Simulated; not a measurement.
The structure below was handed to an optimiser as a first guess. Al(Me)3 (intended: SMILES [CH3][Al]([CH3])[CH3]), all coordinates scaled by 0.88.

```xyz
13

Al    -0.0068     0.0009     0.0056
C     -1.2317    -1.2484    -0.1516
H     -1.0028    -1.9090    -0.8146
H     -2.0869    -0.8879    -0.4170
H     -1.3755    -1.7334     0.6691
C     -0.1376     1.4885    -0.9189
H      0.5422     1.5551    -1.5988
H     -0.0400     2.2756    -0.3708
H     -0.9850     1.5685    -1.3724
C      1.3645    -0.2387     1.0746
H      1.7272     0.5940     1.3984
H      2.0941    -0.6994     0.6456
H      1.1383    -0.7658     1.8507
```
Charge 0, spin multiplicity 1.

Method: PBE0/def2-TZVP, restricted as run.

After 27 energy evaluations the energy has fallen by 445.1 kJ/mol and the intended bonds are there. The end point (C1): very flat minimum (lowest mode 16 cm⁻¹; its symmetry is not resolved).

Final geometry:
```xyz
13

Al     0.0010    -0.0005    -0.0009
C     -1.3482    -1.4102    -0.1842
H     -1.3895    -1.7786    -1.2157
H     -2.3501    -1.0257     0.0378
H     -1.1709    -2.2700     0.4667
C     -0.1563     1.6480    -1.0491
H      0.7582     1.8422    -1.6206
H     -0.2887     2.5142    -0.3901
H     -0.9933     1.6390    -1.7517
C      1.5056    -0.2384     1.2322
H      2.1837     0.6182     1.2623
H      2.0973    -1.1199     0.9599
H      1.1512    -0.4182     2.2534
```

Bonds are judged by distance (1.2 times the sum of covalent radii, 1.32 for bridging hydrogen, 1.5 where pieces are held stiffly; atoms across a flat four-ring of two O, N, S or halogen bridges, and doubly bridged s-block atoms, are not joined).

The first relaxation and Hessian took roughly 10 core-minutes.
